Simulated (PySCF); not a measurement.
The geometry has D5d symmetry (within 0.05 Å) and had no frequency check at the DFT level, so a distortion to lower symmetry isn't ruled out.

Delta-SCF ions had no search for a lower state. Excitations are Tamm–Dancoff values on a coarser integration grid. The basis has no diffuse functions, so Rydberg states are missing or too high.

## 1,12-(CN)2-para-carborane (charge 0, multiplicity 1)

Computed with PBE0-D3(BJ)/def2-SVP run with PySCF 2.14.0.

* **HOMO**: -9.91 eV
* **dipole moment**: 0.00 D
* **LUMO**: -1.83 eV
* **HOMO–LUMO gap**: 8.09 eV
* **S1 excitation (TDA)**: 6.64 eV
* **S1 oscillator strength**: 0.000
* **vertical ionisation energy (Delta-SCF)**: 11.55 eV
* **total energy**: -515.6285 Ha
* **cost**: roughly 22 core-minutes

```xyz
26

C     -0.7301     1.1757     0.6620
B      0.5424     1.5466    -0.4211
B     -0.5424    -1.5466     0.4211
B      1.0192    -0.9046     1.0035
B     -1.0192     0.9046    -1.0034
B      0.8644     0.8406     1.1876
B     -0.4986    -0.2377     1.5997
C      0.7301    -1.1757    -0.6620
B     -0.8644    -0.8406    -1.1876
B      0.4986     0.2378    -1.5997
B      1.6626     0.1982    -0.2456
B     -1.6626    -0.1981     0.2456
C     -1.4163     2.2811     1.2840
N     -1.9663     3.1674     1.7826
H      0.8307     2.6851    -0.6357
H     -0.8307    -2.6850     0.6357
H      1.7650    -1.6180     1.6034
H     -1.7651     1.6181    -1.6033
H      1.3656     1.5117     2.0383
H     -0.8997    -0.2808     2.7232
C      1.4162    -2.2812    -1.2840
N      1.9661    -3.1676    -1.7824
H     -1.3656    -1.5117    -2.0383
H      0.8998     0.2808    -2.7233
H      2.8345     0.2150    -0.4726
H     -2.8345    -0.2150     0.4726
```
